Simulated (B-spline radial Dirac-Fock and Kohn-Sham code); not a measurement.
## X-ray scattering factor of Ru⁴⁺

System: Ru⁴⁺, [Kr] 4d3 5p1 (not the ground configuration).

The run's input, task.json:

```json
{"items": [{
  "Z": 44,
  "q": 4,
  "cfg": [[1, 0, 2], [2, 0, 2], [2, 1, 6], [3, 0, 2], [3, 1, 6], [3, 2, 10], [4, 0, 2], [4, 1, 6], [4, 2, 3], [5, 1, 1]],
  "A": 102,
  "rrms": 4.4809,
  "do": ["scatter"],
  "s": [0.0, 0.05, 0.06, 0.08, 0.1, 0.13, 0.16, 0.2, 0.26, 0.33, 0.42, 0.53, 0.68, 0.86, 1.1, 1.39, 1.77, 2.26, 2.87, 3.65, 4.65, 5.91, 7.52],
  "pz": [0, 0.1, 0.2, 0.3, 0.4, 0.5, 0.6, 0.8, 1.0, 1.2, 1.4, 1.6, 1.8, 2.0, 2.5, 3.0, 4.0, 5.0, 7.0, 10.0, 15.0, 20.0, 30.0, 40.0, 60.0, 100.0],
  "hv_scatter": [1000, 2000, 8047.8, 10000, 17479.3, 20000, 50000, 500000]
}]}
```

Command: `python xray_run.py task.json out`

Level of theory: configuration-average Dirac-Fock orbitals; a B-spline atomic structure program. f₀ is the Fourier transform of the spherical electron density, S the Waller-Hartree incoherent function, and s = sin θ/λ. The electron scattering factor follows from the Mott-Bethe formula f_e = 0.023934 Å⁻¹·(Z − f₀)/s².

| s (Å⁻¹) | f₀ | S | f_e (Å) |
| --- | --- | --- | --- |
| 0 | 40.000 | 0.000 | – |
| 0.05 | 39.499 | 0.624 | 43.095 |
| 0.06 | 39.286 | 0.873 | 31.340 |
| 0.08 | 38.765 | 1.448 | 19.576 |
| 0.1 | 38.136 | 2.086 | 14.035 |
| 0.13 | 37.037 | 3.087 | 9.861 |
| 0.16 | 35.816 | 4.093 | 7.652 |
| 0.2 | 34.096 | 5.421 | 5.926 |
| 0.26 | 31.493 | 7.373 | 4.428 |
| 0.33 | 28.603 | 9.526 | 3.384 |
| 0.42 | 25.318 | 12.057 | 2.535 |
| 0.53 | 22.110 | 14.804 | 1.865 |
| 0.68 | 18.906 | 17.879 | 1.299 |
| 0.86 | 15.960 | 20.699 | 0.907 |
| 1.1 | 12.605 | 23.685 | 0.621 |
| 1.39 | 9.419 | 26.634 | 0.428 |
| 1.77 | 6.930 | 29.592 | 0.283 |
| 2.26 | 5.481 | 32.239 | 0.180 |
| 2.87 | 4.449 | 34.413 | 0.115 |
| 3.65 | 3.286 | 36.191 | 0.073 |
| 4.65 | 2.189 | 37.489 | 0.046 |
| 5.91 | 1.498 | 38.331 | 0.029 |
| 7.52 | 1.150 | 38.929 | 0.018 |

f₀ starts at the number of electrons, 40, and has fallen to half at s ≈ 0.63 Å⁻¹. The sum of ⟨r²⟩ over the electrons is 27.93 bohr². For an ion f_e diverges as s goes to zero, because of the net charge.

Values without a named source are computed, but for edge energies of neutral atoms, which are taken from tables.
